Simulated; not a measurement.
`BN([SiH3])CC=C` + `OB(O)Cl` → `C=COB(O)Cl` + `BN(C)[SiH3]`  (substitution at a C–C bond)

Computed with an electronic-structure code on PBE0-D4/def2-TZVP structures; ΔE is electronic, products minus reactants. CBS: MP2 limit from def2 TZ/QZ plus the TZ coupled-cluster correction, frozen cores. Functionals use def2-TZVPP. B3LYP here is the variant with VWN-RPA as its local correlation; programs differ in this. One conformer a species, not always the lowest.

Question: Is it downhill or uphill in electronic energy at CCSD(T)/CBS, and by how much? (Best estimate.)

Answer: The calculation gave: Uphill: ΔE = +44.0 kJ/mol.

Question: What do these levels give: PBE-D4, r2SCAN-D4, PBE0-D4, B3LYP-D4, ωB97X-V, B2PLYP, PBE, PBE0, B3LYP, HF/def2-TZVPP, MP2/def2-TZVPP, MP2/CBS(def2)? (An estimate is asked.)

Answer: The calculation gave: PBE-D4 35.2, r2SCAN-D4 35.0, PBE0-D4 38.5, B3LYP-D4 34.5, ωB97X-V 36.7, B2PLYP 35.0, PBE 30.9, PBE0 34.6, B3LYP 27.8, HF/def2-TZVPP 30.7, MP2/def2-TZVPP 48.4, MP2/CBS(def2) 49.7 kJ/mol.

Largest T1 diagnostic among the species: 0.012.

From PBE to PBE0 (25 % exact exchange), in def2-TZVPP and without D4, ΔE moves by +3.7 kJ/mol. The D4 term adds +6.7 kJ/mol with B3LYP and +3.9 kJ/mol with PBE0; it sums over pairs of atoms, weighted by their polarisabilities, and B3LYP, whose exchange is more repulsive, gets the larger term.

Wall times of runs on species here (6 to 16 atoms): PBE-D4/def2-TZVPP single point (4 runs), 1.9 to 8.5 s each; B3LYP-D4/def2-TZVPP single point (4 runs), 3.5 to 11 s each; PBE0-D4/def2-TZVP relaxation (4 runs), 25 to 71 s each; CCSD(T)/def2-TZVPP single point (4 runs), 2.3 to 11 min each. They ran on 2 to 4 threads of AMD EPYC 9R45 or Arm Neoverse V2 (where recorded). Some hosts were shared with other jobs. The program was a development build.
